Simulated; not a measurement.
Cm IV, configuration [Rn] 5f7.

All-electron calculation, Dirac Kohn-Sham, PBEsol, spin-unpolarised, spherical densities, finite nucleus; open shells fill j = l - 1/2 first; Fermi nuclear charge, rms radius 5.8153 fm. Program: a radial shooting solver on a logarithmic mesh with Libxc functionals.

Energy parts (eV):
part                       energy
total                  -852549.20
kinetic                1067889.74
electron-nucleus      -2220204.14
Hartree                 313642.38
exchange-correlation    -13877.18

Orbitals (lengths in bohr, moments of r in powers of bohr):
| orbital | occ. | eigenvalue (eV) | <r> | <1/r> |
|---|---|---|---|---|
| 1s1/2 | 2 | -128345.0 | 0.01281 | 132.3 |
| 2s1/2 | 2 | -24388.66 | 0.05292 | 33.80 |
| 2p1/2 | 2 | -23585.41 | 0.04255 | 33.82 |
| 2p3/2 | 4 | -18848.80 | 0.05334 | 23.94 |
| 3s1/2 | 2 | -6260.308 | 0.1380 | 12.24 |
| 3p1/2 | 2 | -5886.832 | 0.1292 | 12.16 |
| 3p3/2 | 4 | -4783.388 | 0.1486 | 9.545 |
| 3d3/2 | 4 | -4188.485 | 0.1278 | 9.450 |
| 3d5/2 | 6 | -3970.053 | 0.1334 | 8.945 |
| 4s1/2 | 2 | -1653.768 | 0.2988 | 5.255 |
| 4p1/2 | 2 | -1481.855 | 0.2962 | 5.150 |
| 4p3/2 | 4 | -1187.902 | 0.3338 | 4.250 |
| 4d3/2 | 4 | -913.6797 | 0.3287 | 4.075 |
| 4d5/2 | 6 | -860.4009 | 0.3398 | 3.897 |
| 4f5/2 | 6 | -499.2062 | 0.3250 | 3.647 |
| 4f7/2 | 8 | -484.8202 | 0.3304 | 3.580 |
| 5s1/2 | 2 | -394.7553 | 0.6142 | 2.365 |
| 5p1/2 | 2 | -325.5265 | 0.6352 | 2.254 |
| 5p3/2 | 4 | -252.2030 | 0.7151 | 1.914 |
| 5d3/2 | 4 | -150.3472 | 0.7902 | 1.695 |
| 5d5/2 | 6 | -139.4061 | 0.8179 | 1.625 |
| 5f5/2 | 6 | -30.9623 | 1.191 | 1.114 |
| 5f7/2 | 1 | -29.5488 | 1.224 | 1.084 |
| 6s1/2 | 2 | -79.3655 | 1.345 | 0.9967 |
| 6p1/2 | 2 | -58.7498 | 1.490 | 0.8890 |
| 6p3/2 | 4 | -46.5807 | 1.718 | 0.7500 |

The highest occupied level is 5f7/2 at -29.549 eV. Summed over all electrons, <r^2> = 50.18 bohr^2, which gives a Langevin (diamagnetic) susceptibility term of -39.7 x 10^-6 cm^3/mol. The density falls to 0.001 e/bohr^3 at r = 3.45 bohr.

Timing: the run behind this took 0.18 s of wall time on one thread of Arm Neoverse V2. The host was shared, so the time is rough.
